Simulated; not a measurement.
Name a neutral molecule of C, O, Si and H with HOMO energy (PBE0/def2-TZVPP) between -7.85 and -7.55 eV and LUMO energy (PBE/def2-TZVPP) between -0.35 and -0.05 eV (PBE0-D4/def2-TZVP geometry).

`C[SiH2]C(O)O` (-7.64 eV, -0.13 eV); `[SiH3]C1CO1` (-7.81 eV, -0.17 eV); `O[SiH]1CCC1` (-7.83 eV, -0.29 eV). Other molecules can fit too; these were computed, each in one conformer that needn't be the lowest.

Wall-clock time of a run on species here: PBE0-D4/def2-TZVP vibrational analysis, 2.2 min. It ran on 4 threads (processor not recorded). Development build of the program.
